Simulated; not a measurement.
Q: The mean radii <r> (bohr) of the occupied orbitals of an atom or ion are listed with their occupations. All-electron calculation, scalar-relativistic Kohn-Sham, RPBE, spin-polarised, spherical densities, point nucleus. Program: a radial shooting solver on a logarithmic mesh with Libxc functionals.

orbital  occ.       <r>
1s up       1  0.008819
1s down     1  0.008819
2s up       1   0.03726
2s down     1   0.03726
2p up       3   0.03922
2p down     3   0.03922
3s up       1   0.09828
3s down     1   0.09828
3p up       3    0.1105
3p down     3    0.1105
3d up       5    0.1026
3d down     5    0.1026
4s up       1    0.2099
4s down     1    0.2099
4p up       3    0.2416
4p down     3    0.2416
4d up       5    0.2500
4d down     5    0.2500
4f up       7    0.2362
4f down     7    0.2361
5s up       1    0.4111
5s down     1    0.4111
5p up       3    0.4855
5p down     3    0.4855
5d up       5    0.5441
5d down     5    0.5441
6s up       1    0.8148
6s down     1    0.8147
5f up       7    0.6254
5f down     7    0.6253
6p up       3     1.025
6p down     3     1.023
6d up       5     1.342
6d down     5     1.334
7s up       1     1.821
7p up       3     2.640
7p down     2     2.682
7d up       1     7.277

Name the element and its charge. Open shells, if any, are filled with parallel spins first.

A: Z = 117, tennessine, charge 0: Ts in [Rn] 5f14 6d10 7s1 7p5 7d1. The 1s radius gives Z: for a bare nucleus <r> = (2 gamma + 1)/(2Z) with gamma = sqrt(1 - (Z/c)^2), 0.008723 bohr for Z = 117, and screening makes it slightly larger (0.008819 here). The occupations add up to 117, and the charge is Z minus that.

Cost: the calculation behind this took 0.65 s of wall time on one thread (processor not recorded).
